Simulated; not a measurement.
Z-matrix (Å, degrees):
```
Si
C 1 1.867
H 1 1.488 2 109.9
H 1 1.489 2 112.0 3 120.4
H 1 1.489 2 110.5 3 -119.0
Ga 2 1.963 1 113.1 3 63.3
H 2 1.095 1 108.4 3 -56.5
H 2 1.093 1 110.0 3 -174.4
S 6 2.205 2 118.1 1 -66.5
H 6 1.561 2 126.5 1 112.7
H 9 1.344 6 94.8 2 1.3
```

Charge 0, multiplicity 1.

Task: List the PBE/def2-TZVPP orbital energies in eV. (An estimate is asked.)

Result: the program gave: Occupied: -10093.84, -2395.67, -1779.56, -1233.76, -1093.48, -1093.38, -1093.36, -269.02, -208.62, -154.76, -154.65, -154.57, -143.53, -137.32, -98.15, -97.90, -97.83, -94.05, -94.04, -94.04, -20.25, -20.07, -20.07, -20.01, -19.98, -17.74, -17.11, -12.88, -11.09, -10.51, -9.73, -8.75, -8.23, -8.17, -7.41, -6.98, -6.43. Lowest empty: -2.02, -0.77, -0.38, 0.05, 0.53, 0.66, 1.14, 1.38.
